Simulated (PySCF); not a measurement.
Species: CH₁₂B₉Si (charge -1).
Bonds: B1–B3, B1–B4, B1–B5, B1–B7, B1–B10, Si2–B3, Si2–B6, Si2–B7, Si2–B8, Si2–B10, Si2–C12, B3–B4, B3–B6, B3–B7, B4–B5, B4–B6, B4–B9, B5–B8, B5–B9, B5–B10, B6–B8, B6–B9, B7–B10, B8–B9, B8–B10. Hydrogens: H11 on B1; H16 on B3; H17 on B4; H18 on B5; H19 on B6; H20 on B7; H21 on B8; H22 on B9; H23 on B10; H13, H14, H15 on C12.

NICS = −σ at a ghost point: NICS(0) at the centroid of the ring atoms, NICS(1) 1 Å to either side along the normal of their mean plane, zz for the tensor component along that normal. Level: GIAO PBE0/pcSseg-1 (PySCF, non-relativistic, gas phase) on the PBE0-D3(BJ)/def2-SVP geometry, one conformer.

Ring bond lengths (Å), with Mayer bond orders in brackets: B1–B3 1.819 (0.48), B3–B4 1.804 (0.50), B4–B1 1.810 (0.49); B1–B3 1.819 (0.48), B3–B7 1.777 (0.56), B7–B1 1.692 (0.61); B1–B4 1.810 (0.49), B4–B5 1.838 (0.46), B5–B1 1.809 (0.49); B1–B5 1.809 (0.49), B5–B10 1.803 (0.51), B10–B1 1.818 (0.48); B1–B7 1.692 (0.61), B7–B10 1.775 (0.56), B10–B1 1.818 (0.48); Si2–B3 2.091 (0.47), B3–B6 1.897 (0.45), B6–Si2 2.048 (0.54).

Give the NICS values of each ring in ppm.

| ring | type | NICS(0) | NICS(1), two faces | NICS(1)zz, two faces | rms pucker (Å) | centre to ring atoms, mean (Å) |
| --- | --- | --- | --- | --- | --- | --- |
| B1–B3–B4 | 3-membered ring with 3 B | -45.4 | -12.0 / -27.0 | -31.0 / -35.3 | 0.00 | 1.05 |
| B1–B3–B7 | 3-membered ring with 3 B | -46.9 | -29.1 / -10.5 | -30.3 / -27.8 | 0.00 | 1.02 |
| B1–B4–B5 | 3-membered ring with 3 B | -44.2 | -12.0 / -26.8 | -31.8 / -35.5 | 0.00 | 1.05 |
| B1–B5–B10 | 3-membered ring with 3 B | -45.4 | -12.0 / -27.0 | -31.0 / -35.1 | 0.00 | 1.05 |
| B1–B7–B10 | 3-membered ring with 3 B | -46.9 | -10.5 / -29.1 | -27.9 / -30.1 | 0.00 | 1.02 |
| Si2–B3–B6 | 3-membered ring with 2 B and Si | -39.4 | -11.6 / -27.0 | -25.2 / -33.9 | 0.00 | 1.16 |

What do they say, and how far can they be read as aromaticity?

- B1–B3–B4: mean NICS(1)zz -33.1 ppm, shielded. B1, B3, B4 have four or more neighbours; no verdict on aromaticity is drawn. The two faces differ by 4.3 ppm, so no symmetry operation interchanges them. NICS(0) lies 26 ppm below the mean NICS(1).
- B1–B3–B7: mean NICS(1)zz -29.1 ppm, shielded. B1, B3, B7 have four or more neighbours, and the NICS criterion for π rings isn't applied. NICS(0) lies 27 ppm below the mean NICS(1).
- B1–B4–B5: mean NICS(1)zz -33.6 ppm, shielded. B1, B4, B5 have four or more neighbours, so the value isn't read as a sign of a π ring current. The two faces differ by 3.7 ppm, so no symmetry operation interchanges them. NICS(0) lies 25 ppm below the mean NICS(1).
- B1–B5–B10: mean NICS(1)zz -33.1 ppm, shielded. B1, B5, B10 have four or more neighbours; no verdict on aromaticity is drawn. The two faces differ by 4.1 ppm, so no symmetry operation interchanges them. NICS(0) lies 26 ppm below the mean NICS(1).
- B1–B7–B10: mean NICS(1)zz -29.0 ppm, shielded. B1, B7, B10 have four or more neighbours, and the NICS criterion for π rings isn't applied. NICS(0) lies 27 ppm below the mean NICS(1).
- Si2–B3–B6: mean NICS(1)zz -29.5 ppm, shielded. Si2, B3, B6 have four or more neighbours, and the NICS criterion for π rings isn't applied. The two faces differ by 8.7 ppm, so no symmetry operation interchanges them. NICS(0) lies 20 ppm below the mean NICS(1).

What is the mean of the two in-plane components of NICS at the second NICS(1) probe listed for ring Si2–B3–B6, 1 Å off the ring?

The isotropic value is a third of the trace: (3 × -27.0 − (-33.9))/2 = -23.6 ppm.

How do the values depend on the level or the medium?

| level | NICS(0), B1–B3–B4 | mean NICS(1)zz, B1–B3–B4 | NICS(0), B1–B3–B7 | mean NICS(1)zz, B1–B3–B7 | NICS(0), B1–B4–B5 | mean NICS(1)zz, B1–B4–B5 |
| --- | --- | --- | --- | --- | --- | --- |
| PBE0/pcSseg-1, gas | -45.4 | -33.1 | -46.9 | -29.1 | -44.2 | -33.6 |
| wB97X-D/pcSseg-1, gas | -45.8 | -33.3 | -47.4 | -29.4 | -44.6 | -33.7 |

The geometry is the same throughout.

Wall time of the runs with 23 atoms in the input: wB97X-D/pcSseg-1 NMR shielding, 90 s; PBE0/pcSseg-1 NMR shielding, 1.7 min. They ran on one thread of Intel Xeon Platinum 8488C. This isn't a like-for-like benchmark. The machines were shared with other jobs, which can slow a run.
